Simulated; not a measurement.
Reaction (formal exchange of groups at the Sn–C bond): `N[CH]([SiH3])[SnH3]` + `[NH2][GeH3]` → `[NH2][GeH2][SnH3]` + `NC[SiH3]`

Isolated molecules relaxed with PBE0-D4/def2-TZVP; ΔE leaves out vibrations. CCSD(T)/CBS adds triple-zeta CCSD(T) − MP2 to the extrapolated MP2 energy (def2 sets, frozen cores). DFT in def2-TZVPP. Elements past krypton have def2 core potentials. For Ge, Sn outer-core shells are correlated without core-valence functions, which leaves a few kJ/mol of doubt a bond. Scalar relativity is left out up to krypton. One conformer a species, not always the lowest.

CCSD(T)/CBS gives -62.9 kJ/mol.

**Question.** Another level gave -67.5 kJ/mol. Which?
A. r2SCAN0/def2-TZVPP
B. PBE-D4/def2-TZVPP
C. B97M-V/def2-TZVPP
D. BHLYP/def2-TZVPP

**Answer.** B. PBE-D4 -67.5, BHLYP -75.7, B97M-V -58.5, r2SCAN0 -71.7 kJ/mol.

Largest T1 diagnostic among the species: 0.012.

The D4 term adds +6.3 kJ/mol with B3LYP and +3.3 kJ/mol with PBE0; it sums over pairs of atoms, weighted by their polarisabilities, and B3LYP, whose exchange is more repulsive, gets the larger term. Leaving LDA and LC-ωPBE aside and taking each functional with its dispersion term where it has one, the values, not all of them listed here, spread over 12.2 kJ/mol, from BHLYP-D4 to B97M-V. LDA lies +5.0 kJ/mol from PBE without D4. From r2SCAN to r2SCAN0 (25 % exact exchange), in def2-TZVPP and without D4, ΔE moves by −3.7 kJ/mol.

CCSD(T)/CBS has its own doubt, a few kJ/mol and more with outer-core shells, so smaller differences from it don't rank the levels.

B3LYP here is the variant with VWN-RPA as its local correlation; programs differ in this.

Wall-clock times of runs on species here (7 to 13 atoms): PBE-D4/def2-TZVPP single point (4 runs), 1.2 to 2.8 s each; PBE0-D4/def2-TZVPP single point (4 runs), 1.4 to 3.6 s each; PBE0-D4/def2-TZVP relaxation (4 runs), 9 to 43 s each; PBE0-D4/def2-TZVP vibrational analysis (4 runs), 38 s to 3.7 min each. They ran on 2 to 4 threads of Arm Neoverse V2 (where recorded). Some hosts were shared with other jobs. The program was a development build.
